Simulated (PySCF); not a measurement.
Isomers of C5H8Si and their computed core-level spectra.

Method used: delta-SCF UKS SCAN, pcX-2 on the ionised atom, pcseg-1 elsewhere, spin-free X2C (PySCF). Geometries: PBE0-D3(BJ)/def2-SVP; isolated species, one conformer each.

Line lists (1s up to Mg, 2p3/2 beyond; areas count atoms within a level, one atom standing for each set equivalent by bonding):
1. C 1s: 289.35 (area 1), 289.65 (area 1), 290.17 (area 1), 290.43 (area 1), 290.75 (area 1) eV; Si 2p3/2: 106.38 eV
2. C 1s: 289.38 (area 2), 290.15 (area 1), 290.39 (area 2) eV; Si 2p3/2: 106.23 eV
3. C 1s: 289.55 (area 1), 289.74 (area 2), 290.17 (area 1), 291.66 (area 1) eV; Si 2p3/2: 106.40 eV

Structures:
A. `CC#C[SiH]1CC1`
B. `CC1=CC=C[SiH2]1`
C. `C[SiH]1C=CC=C1`

Problem. Which list belongs to which compound?

Solution. 
- 1 = B: no other candidate has these counts of sites. C 1s: 289.35 alkene CH carbon, 289.65 fully substituted alkene carbon, 290.17 alkene CH carbon, 290.43 alkene CH carbon, 290.75 allylic carbon; Si 2p3/2: 106.38 SiH2 silicon.
- 2 = C: no other candidate has these counts of sites. C 1s: 289.38 alkene CH carbon (×2), 290.15 Si-methyl carbon, 290.39 alkene CH carbon (×2); Si 2p3/2: 106.23 SiH silicon.
- 3 = A: no other candidate has these counts of sites. C 1s: 289.55 alkyne carbon, 289.74 sp3 carbon bound to silicon (×2), 290.17 alkyne carbon, 291.66 propargylic carbon; Si 2p3/2: 106.40 SiH silicon.

Spin–orbit and ligand-field terms were added within each 2p shell after the spin-free SCF. 5 of these hole states are spin-contaminated (⟨S²⟩ up to 0.94, against 0.75; counted from 0.85) and less certain.

Run times: 3 timed runs behind this (inputs of 14 atoms) took 48 s to 1.9 min of wall time each, on one thread of Arm Neoverse N1 or Arm Neoverse V1. The hosts were shared with other jobs.
